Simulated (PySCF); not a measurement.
PySCF input for C3H7O, SMILES [CH2]COC, multiplicity 2, PBE0/def2-TZVP. Geometry: TPSSh-D3(BJ)/def2-SVP. The isomer is the one that the SMILES or the coordinates give; other isomers of the formula were not compared. One conformer was computed; it need not be the lowest.

```python
import numpy as np
from pyscf import gto, scf, dft, lo
from pyscf.data import radii
from pyscf.prop.polarizability import uks as pol

mol = gto.M(
    atom='''
    C     1.41948448   -0.06577064    0.81391381
    C     0.62745957   -0.57593505   -0.34354570
    O    -0.40606082    0.29825445   -0.75435011
    C    -1.46970330    0.37744024    0.16559149
    H     1.98805122   -0.74941949    1.45087160
    H     1.60168336    1.00964538    0.90331434
    H     1.27595284   -0.69132671   -1.23560961
    H     0.22300003   -1.58682744   -0.11885010
    H    -1.14046431    0.75063670    1.15476015
    H    -2.20904600    1.07592755   -0.25054803
    H    -1.95413504   -0.60907875    0.31510502
    ''',
    basis='def2-TZVP',
    charge=0,
    spin=1,
    max_memory=1600,
    verbose=4,
)
mf = dft.UKS(mol, xc='pbe0').density_fit(auxbasis='def2-universal-jkfit')
mf.grids.level = 3
mf.conv_tol = 1e-10
mf.max_cycle = 100
mf.kernel()
fine, coarse = mf.grids, dft.Grids(mol).set(level=1).build(with_non0tab=True)
for _ in range(3):  # follow internal instabilities
    mf.grids = coarse
    mo, _, stable, _ = mf.stability(return_status=True, nroots=4)
    mf.grids = fine
    if stable:
        break
    mf.kernel(mf.make_rdm1(mo, mf.mo_occ))
mf.analyze()

# [left out here: the lines that compute and print the populations, bond orders and multipoles]
```

Program output:

```
[...]
spin_pop of  3 C 4px       0.00004
spin_pop of  3 C 4py       0.00000
spin_pop of  3 C 4pz       0.00007
spin_pop of  3 C 3dxy      0.00001
spin_pop of  3 C 3dyz      0.00007
spin_pop of  3 C 3dz^2    -0.00001
spin_pop of  3 C 3dxz      0.00005
spin_pop of  3 C 3dx2-y2    0.00005
spin_pop of  3 C 4dxy      0.00000
spin_pop of  3 C 4dyz      0.00001
spin_pop of  3 C 4dz^2     0.00000
spin_pop of  3 C 4dxz      0.00006
spin_pop of  3 C 4dx2-y2    0.00003
spin_pop of  3 C 4f-3      0.00000
spin_pop of  3 C 4f-2      0.00000
spin_pop of  3 C 4f-1      0.00001
spin_pop of  3 C 4f+0      0.00001
spin_pop of  3 C 4f+1     -0.00000
spin_pop of  3 C 4f+2      0.00000
spin_pop of  3 C 4f+3      0.00000
spin_pop of  4 H 1s       -0.02949
spin_pop of  4 H 2s       -0.00028
spin_pop of  4 H 3s        0.00014
spin_pop of  4 H 2px       0.00024
spin_pop of  4 H 2py      -0.00003
spin_pop of  4 H 2pz       0.00022
spin_pop of  5 H 1s       -0.02762
spin_pop of  5 H 2s       -0.00027
spin_pop of  5 H 3s        0.00014
spin_pop of  5 H 2px       0.00028
spin_pop of  5 H 2py      -0.00008
spin_pop of  5 H 2pz       0.00019
spin_pop of  6 H 1s        0.05315
spin_pop of  6 H 2s        0.00022
spin_pop of  6 H 3s        0.00014
spin_pop of  6 H 2px       0.00029
spin_pop of  6 H 2py      -0.00000
spin_pop of  6 H 2pz      -0.00008
spin_pop of  7 H 1s        0.01535
spin_pop of  7 H 2s        0.00007
spin_pop of  7 H 3s        0.00006
spin_pop of  7 H 2px       0.00001
spin_pop of  7 H 2py       0.00001
spin_pop of  7 H 2pz       0.00000
spin_pop of  8 H 1s       -0.00149
spin_pop of  8 H 2s        0.00039
spin_pop of  8 H 3s        0.00007
spin_pop of  8 H 2px       0.00009
spin_pop of  8 H 2py       0.00002
spin_pop of  8 H 2pz       0.00000
spin_pop of  9 H 1s       -0.00050
spin_pop of  9 H 2s       -0.00000
spin_pop of  9 H 3s        0.00000
spin_pop of  9 H 2px       0.00000
spin_pop of  9 H 2py       0.00001
spin_pop of  9 H 2pz       0.00000
spin_pop of  10 H 1s       -0.00038
spin_pop of  10 H 2s       -0.00000
spin_pop of  10 H 3s        0.00001
spin_pop of  10 H 2px       0.00000
spin_pop of  10 H 2py       0.00000
spin_pop of  10 H 2pz       0.00000
 [note: PySCF takes these on meta-Lowdin orbitals]
 ** Mulliken Spin Density (per atom)  **
spin density of  0 C =      1.01416
spin density of  1 C =     -0.04243
spin density of  2 O =      0.00800
spin density of  3 C =      0.00938
spin density of  4 H =     -0.02919
spin density of  5 H =     -0.02735
spin density of  6 H =      0.05371
spin density of  7 H =      0.01550
spin density of  8 H =     -0.00092
spin density of  9 H =     -0.00048
spin density of  10 H =     -0.00037
 ** Mulliken pop alpha/beta on meta-lowdin orthogonal AOs **
 ** Mulliken pop       alpha | beta **
pop of  0 C 1s        0.99995 | 0.99996
pop of  0 C 2s        0.57142 | 0.52008
pop of  0 C 3s        0.00134 | 0.00156
pop of  0 C 4s        0.00043 | 0.00029
pop of  0 C 5s        0.00002 | 0.00002
pop of  0 C 2px       0.79229 | 0.22623
pop of  0 C 2py       0.56826 | 0.54654
pop of  0 C 2pz       0.69084 | 0.32745
pop of  0 C 3px       0.00850 | 0.00107
pop of  0 C 3py       0.00150 | 0.00163
pop of  0 C 3pz       0.00690 | 0.00143
pop of  0 C 4px       0.00031 | 0.00017
pop of  0 C 4py       0.00020 | 0.00016
pop of  0 C 4pz       0.00034 | 0.00012
pop of  0 C 3dxy      0.00043 | 0.00042
pop of  0 C 3dyz      0.00046 | 0.00040
pop of  0 C 3dz^2     0.00051 | 0.00038
pop of  0 C 3dxz      0.00047 | 0.00147
pop of  0 C 3dx2-y2    0.00041 | 0.00090
pop of  0 C 4dxy      0.00004 | 0.00005
pop of  0 C 4dyz      0.00012 | 0.00012
pop of  0 C 4dz^2     0.00012 | 0.00007
pop of  0 C 4dxz      0.00010 | 0.00009
pop of  0 C 4dx2-y2    0.00007 | 0.00008
pop of  0 C 4f-3      0.00016 | 0.00019
pop of  0 C 4f-2      0.00022 | 0.00031
pop of  0 C 4f-1      0.00019 | 0.00015
pop of  0 C 4f+0      0.00006 | 0.00008
pop of  0 C 4f+1      0.00009 | 0.00020
pop of  0 C 4f+2      0.00007 | 0.00004
pop of  0 C 4f+3      0.00009 | 0.00010
pop of  1 C 1s        0.99996 | 0.99996
pop of  1 C 2s        0.49131 | 0.49949
pop of  1 C 3s        0.00182 | 0.00177
pop of  1 C 4s        0.00042 | 0.00043
pop of  1 C 5s        0.00003 | 0.00003
pop of  1 C 2px       0.45965 | 0.47589
pop of  1 C 2py       0.48774 | 0.49251
pop of  1 C 2pz       0.52116 | 0.53600
pop of  1 C 3px       0.00245 | 0.00219
pop of  1 C 3py       0.00250 | 0.00246
pop of  1 C 3pz       0.00227 | 0.00218
pop of  1 C 4px       0.00018 | 0.00018
pop of  1 C 4py       0.00027 | 0.00027
pop of  1 C 4pz       0.00018 | 0.00020
pop of  1 C 3dxy      0.00113 | 0.00112
pop of  1 C 3dyz      0.00063 | 0.00058
pop of  1 C 3dz^2     0.00140 | 0.00057
pop of  1 C 3dxz      0.00140 | 0.00135
pop of  1 C 3dx2-y2    0.00161 | 0.00144
pop of  1 C 4dxy      0.00008 | 0.00007
pop of  1 C 4dyz      0.00010 | 0.00010
pop of  1 C 4dz^2     0.00006 | 0.00007
pop of  1 C 4dxz      0.00016 | 0.00014
pop of  1 C 4dx2-y2    0.00008 | 0.00007
pop of  1 C 4f-3      0.00017 | 0.00015
pop of  1 C 4f-2      0.00022 | 0.00022
pop of  1 C 4f-1      0.00005 | 0.00005
pop of  1 C 4f+0      0.00003 | 0.00002
pop of  1 C 4f+1      0.00042 | 0.00039
pop of  1 C 4f+2      0.00010 | 0.00009
pop of  1 C 4f+3      0.00015 | 0.00014
pop of  2 O 1s        0.99998 | 0.99998
pop of  2 O 2s        0.81278 | 0.80984
pop of  2 O 3s        0.00252 | 0.00245
pop of  2 O 4s        0.00026 | 0.00024
pop of  2 O 5s        0.00002 | 0.00002
pop of  2 O 2px       0.68251 | 0.67968
pop of  2 O 2py       0.85675 | 0.85544
pop of  2 O 2pz       0.83124 | 0.83051
pop of  2 O 3px       0.00267 | 0.00266
pop of  2 O 3py       0.00291 | 0.00292
pop of  2 O 3pz       0.00209 | 0.00214
pop of  2 O 4px       0.00008 | 0.00008
pop of  2 O 4py       0.00017 | 0.00016
pop of  2 O 4pz       0.00017 | 0.00016
pop of  2 O 3dxy      0.00082 | 0.00082
pop of  2 O 3dyz      0.00109 | 0.00106
pop of  2 O 3dz^2     0.00090 | 0.00088
pop of  2 O 3dxz      0.00141 | 0.00141
pop of  2 O 3dx2-y2    0.00042 | 0.00037
pop of  2 O 4dxy      0.00006 | 0.00006
pop of  2 O 4dyz      0.00007 | 0.00007
pop of  2 O 4dz^2     0.00005 | 0.00004
pop of  2 O 4dxz      0.00006 | 0.00006
pop of  2 O 4dx2-y2    0.00004 | 0.00004
pop of  2 O 4f-3      0.00009 | 0.00009
pop of  2 O 4f-2      0.00006 | 0.00006
pop of  2 O 4f-1      0.00001 | 0.00001
pop of  2 O 4f+0      0.00004 | 0.00003
pop of  2 O 4f+1      0.00006 | 0.00006
pop of  2 O 4f+2      0.00007 | 0.00007
pop of  2 O 4f+3      0.00009 | 0.00009
pop of  3 C 1s        0.99995 | 0.99995
pop of  3 C 2s        0.51202 | 0.51170
pop of  3 C 3s        0.00184 | 0.00184
pop of  3 C 4s        0.00063 | 0.00059
pop of  3 C 5s        0.00004 | 0.00003
pop of  3 C 2px       0.46853 | 0.46806
pop of  3 C 2py       0.56845 | 0.56687
pop of  3 C 2pz       0.50158 | 0.49519
pop of  3 C 3px       0.00232 | 0.00224
pop of  3 C 3py       0.00157 | 0.00151
pop of  3 C 3pz       0.00268 | 0.00268
pop of  3 C 4px       0.00026 | 0.00022
pop of  3 C 4py       0.00015 | 0.00015
pop of  3 C 4pz       0.00023 | 0.00016
pop of  3 C 3dxy      0.00124 | 0.00123
pop of  3 C 3dyz      0.00083 | 0.00077
pop of  3 C 3dz^2     0.00116 | 0.00117
pop of  3 C 3dxz      0.00116 | 0.00111
pop of  3 C 3dx2-y2    0.00099 | 0.00094
pop of  3 C 4dxy      0.00010 | 0.00010
pop of  3 C 4dyz      0.00005 | 0.00004
pop of  3 C 4dz^2     0.00009 | 0.00009
pop of  3 C 4dxz      0.00014 | 0.00008
pop of  3 C 4dx2-y2    0.00006 | 0.00003
pop of  3 C 4f-3      0.00007 | 0.00007
pop of  3 C 4f-2      0.00022 | 0.00022
pop of  3 C 4f-1      0.00016 | 0.00015
pop of  3 C 4f+0      0.00014 | 0.00013
pop of  3 C 4f+1      0.00021 | 0.00021
pop of  3 C 4f+2      0.00011 | 0.00011
pop of  3 C 4f+3      0.00025 | 0.00024
pop of  4 H 1s        0.41880 | 0.44829
pop of  4 H 2s        0.00234 | 0.00262
pop of  4 H 3s        0.00124 | 0.00110
pop of  4 H 2px       0.00039 | 0.00015
pop of  4 H 2py       0.00015 | 0.00018
pop of  4 H 2pz       0.00041 | 0.00018
pop of  5 H 1s        0.41859 | 0.44621
pop of  5 H 2s        0.00251 | 0.00278
pop of  5 H 3s        0.00132 | 0.00117
pop of  5 H 2px       0.00030 | 0.00002
pop of  5 H 2py       0.00039 | 0.00047
pop of  5 H 2pz       0.00020 | 0.00001
pop of  6 H 1s        0.45755 | 0.40440
pop of  6 H 2s        0.00267 | 0.00245
pop of  6 H 3s        0.00138 | 0.00124
pop of  6 H 2px       0.00038 | 0.00009
pop of  6 H 2py       0.00004 | 0.00004
pop of  6 H 2pz       0.00029 | 0.00037
pop of  7 H 1s        0.45601 | 0.44065
pop of  7 H 2s        0.00221 | 0.00215
pop of  7 H 3s        0.00125 | 0.00119
pop of  7 H 2px       0.00017 | 0.00017
pop of  7 H 2py       0.00039 | 0.00038
pop of  7 H 2pz       0.00005 | 0.00005
pop of  8 H 1s        0.44600 | 0.44749
pop of  8 H 2s        0.00246 | 0.00207
pop of  8 H 3s        0.00124 | 0.00117
pop of  8 H 2px       0.00022 | 0.00013
pop of  8 H 2py       0.00010 | 0.00008
pop of  8 H 2pz       0.00037 | 0.00037
pop of  9 H 1s        0.43236 | 0.43286
pop of  9 H 2s        0.00261 | 0.00261
pop of  9 H 3s        0.00123 | 0.00123
pop of  9 H 2px       0.00020 | 0.00019
pop of  9 H 2py       0.00020 | 0.00019
pop of  9 H 2pz       0.00010 | 0.00010
pop of  10 H 1s        0.44967 | 0.45005
pop of  10 H 2s        0.00213 | 0.00213
pop of  10 H 3s        0.00117 | 0.00116
pop of  10 H 2px       0.00013 | 0.00013
pop of  10 H 2py       0.00039 | 0.00039
pop of  10 H 2pz       0.00005 | 0.00005
In total            17.00000 | 16.00000
 [note: PySCF takes these on meta-Lowdin orbitals]
 ** Mulliken atomic charges   ( Nelec_alpha | Nelec_beta ) **
charge of  0C =     -0.27765  (     3.64590      2.63175 )
charge of  1C =      0.00216  (     2.97770      3.02013 )
charge of  2O =     -0.39094  (     4.19947      4.19147 )
charge of  3C =     -0.12512  (     3.06725      3.05787 )
charge of  4H =      0.12415  (     0.42333      0.45252 )
charge of  5H =      0.12603  (     0.42331      0.45066 )
charge of  6H =      0.12910  (     0.46231      0.40859 )
charge of  7H =      0.09533  (     0.46008      0.44459 )
charge of  8H =      0.09829  (     0.45040      0.45131 )
charge of  9H =      0.12611  (     0.43670      0.43718 )
charge of  10H =      0.09254  (     0.45355      0.45391 )
Dipole moment(X, Y, Z, Debye):  0.09485, -0.64801,  0.92380
Mulliken charges [-0.3325 -0.0082 -0.2821 -0.225   0.1337  0.1431  0.1232  0.0894  0.1182
  0.134   0.1061] spin [ 1.078e+00 -7.910e-02  4.800e-03  1.010e-02 -4.560e-02 -4.180e-02
  5.850e-02  1.690e-02 -7.000e-04 -6.000e-04 -3.000e-04]
lowdin charges [-0.1923 -0.3872  0.1375 -0.3707  0.1117  0.1161  0.1405  0.1251  0.1039
  0.1138  0.1017] spin [ 8.614e-01  6.950e-02  5.300e-03  1.030e-02 -4.000e-04  8.000e-04
  3.930e-02  1.130e-02  2.700e-03 -1.000e-04 -1.000e-04]
meta_lowdin charges [-0.2776  0.0022 -0.3909 -0.1251  0.1242  0.126   0.1291  0.0953  0.0983
  0.1261  0.0925] spin [ 1.0142e+00 -4.2400e-02  8.0000e-03  9.4000e-03 -2.9200e-02 -2.7400e-02
  5.3700e-02  1.5500e-02 -9.0000e-04 -5.0000e-04 -4.0000e-04]
bond order C1-C2: Mayer 1.045, Wiberg (Lowdin) 1.454
bond order C1-O3: Mayer -0.004, Wiberg (Lowdin) 0.121
bond order C2-O3: Mayer 1.014, Wiberg (Lowdin) 1.483
bond order C2-C4: Mayer 0.022, Wiberg (Lowdin) 0.202
bond order O3-C4: Mayer 0.994, Wiberg (Lowdin) 1.528
bond order C1-H5: Mayer 0.950, Wiberg (Lowdin) 0.942
bond order C1-H6: Mayer 0.956, Wiberg (Lowdin) 0.937
bond order C1-H7: Mayer 0.020, Wiberg (Lowdin) 0.102
bond order C2-H7: Mayer 0.937, Wiberg (Lowdin) 0.853
bond order C2-H8: Mayer 0.955, Wiberg (Lowdin) 0.861
bond order C4-H9: Mayer 0.964, Wiberg (Lowdin) 0.931
bond order C4-H10: Mayer 0.970, Wiberg (Lowdin) 0.936
bond order C4-H11: Mayer 0.968, Wiberg (Lowdin) 0.935
dipole / D [ 0.0949 -0.648   0.9238] traceless quadrupole (Buckingham) / D A [[ 2.3056 -1.227  -0.8213]
 [-1.227   0.6959  1.0722]
 [-0.8213  1.0722 -3.0015]]
ESP charges [-0.441   0.2209 -0.3189 -0.201   0.1447  0.1836  0.0485  0.0457  0.0987
  0.1307  0.0879]
Isotropic polarizability 42.1557258825
Polarizability anisotropy 6.45651251636
 [note: both in bohr^3; this anisotropy uses the diagonal elements only and depends on the axes. The off-diagonal elements (xy -2.19, xz 2.26, yz 1.28) make the true anisotropy larger]
```

The run converged.

Cost: very roughly 3 core-minutes.
